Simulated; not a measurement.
Consider the hydrogenolysis of a C–C bond: `CC[SiH2][SnH3]` + H₂ → `C[SiH2][SnH3]` + CH₄.

Gas-phase electronic energies from the program, PBE0-D4/def2-TZVP geometries. CBS: MP2 limit from def2 TZ/QZ plus the TZ coupled-cluster correction, frozen cores. This one scheme is used for every species. DFT in def2-TZVPP. B3LYP here is the variant with VWN-RPA as its local correlation; programs differ in this. Elements past krypton have def2 core potentials. For Sn outer-core shells are correlated without core-valence functions, which leaves a few kJ/mol of doubt a bond. Each species was taken in one conformer, which may not be the lowest.

| level | ΔE (kcal/mol) | difference from CCSD(T)/CBS |
| --- | --- | --- |
| PBE0-D4 | -18.7 | -0.5 |
| B3LYP-D4 | -19.1 | -0.9 |
| ωB97M-V | -18.8 | -0.6 |
| B2PLYP | -20.3 | -2.1 |
| PBE | -19.6 | -1.4 |
| PBE0 | -20.1 | -1.9 |
| MP2/def2-TZVPP | -17.8 | 0.4 |
| CCSD(T)/def2-TZVPP | -18.5 | -0.3 |
| HF/CBS(def2) | -23.5 | -5.3 |
| CCSD/CBS(def2) | -19.1 | -0.9 |
| CCSD(T)/CBS | -18.2 | 0 |

Largest T1 diagnostic among the species: 0.012.

The D4 term adds +2.6 kcal/mol with B3LYP and +1.4 kcal/mol with PBE0; it sums over pairs of atoms, weighted by their polarisabilities, and B3LYP, whose exchange is more repulsive, gets the larger term. In def2-TZVPP, CCSD(T) changes the Hartree–Fock value by +5.0 kcal/mol (the triples alone add +0.9 kcal/mol) and MP2 changes it by +5.8 kcal/mol.

CCSD(T)/CBS has its own doubt, a few kJ/mol and more with outer-core shells, so smaller differences from it don't rank the levels.

Wall times of runs on species here (2 to 14 atoms): PBE0-D4/def2-TZVPP single point (4 runs), 0.05 to 2.4 s each on 2 to 4 threads, plus one NVIDIA H100 GPU for one of the runs; PBE0-D4/def2-TZVP relaxation (4 runs), 0.15 to 16 s each on 2 to 4 threads, plus one NVIDIA H100 GPU for one of the runs. They ran on AMD EPYC 7R13 or Arm Neoverse V2 (where recorded). Some hosts and some GPUs were shared, and the program was a development build.
